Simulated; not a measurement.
Reading a saddle point

A first-order saddle point of C₂H₈BNS, singlet, PBE0-D4/def2-TZVP, with one imaginary mode of 526i cm⁻¹:

B1  (0.062, 0.230, -0.398)
S2  (1.805, 0.318, -1.723)
N3  (0.418, -0.836, 0.300)
C4  (-0.313, -1.465, 1.364)
H5  (1.817, -0.688, -0.733)
C6  (-0.994, 1.344, -0.660)
H7  (2.517, 1.190, -0.987)
H8  (0.280, -1.467, 2.286)
H9  (-0.515, -2.514, 1.121)
H10  (-1.276, -0.986, 1.591)
H11  (-0.583, 2.345, -0.499)
H12  (-1.376, 1.311, -1.683)
H13  (-1.842, 1.218, 0.021)
(Å)

Computed with an electronic-structure code (basis: def2-TZVPP and def2-QZVPP); correlated methods freeze the cores. Extrapolation: Hartree–Fock as exp(−7.88 √X), correlation as X^−2.97.

Which contacts change along the imaginary mode, and what lies on either side? (Judge from chemistry; the calculation decides.)

Computed: The step is C₂H₈BNS ([CH3][NH][B]([CH3])[SH]) → C₂H₆BN ([CH3][B][N][CH3]) + H₂S, with the molecules in contact on both sides. Shortening one way: S2–H5; lengthening the same way: B1–S2, N3–H5.
| pair | one side (Å) | saddle (Å) | other side (Å) |
| --- | --- | --- | --- |
| S2–H5 | 2.77 | 1.41 | 1.35 |
| B1–S2 | 1.84 | 2.19 | 3.78 |
| N3–H5 | 1.01 | 1.75 | 2.32 |

Which side is lower, and how far does the saddle lie above each? (An estimate is asked for; the value comes from the calculation.)

By the calculation: The side with B1–S2, N3–H5 short is lower by 1.767 eV; the saddle lies 2.786 eV above it and 1.019 eV above the other (CCSD(T) at an estimated basis limit (MP2 extrapolated from triple and quadruple zeta, plus CCSD(T) − MP2 in triple zeta); electronic energies).

T1 diagnostic: at most 0.014.

Labels in which every atom is bracketed show which atoms are joined, not bond orders.

For scale, one of the runs: CCSD(T)/def2-TZVPP, 278 basis functions, launched by `dft run in.yaml --threads 8 --pin off --events-out ev --progress --plain --max-ram 19148MiB`. Hardware: 8 CPU threads of a Oxide Virtual Turin-like, shared host. Wall time 99 s; peak host memory 7.9 GiB.
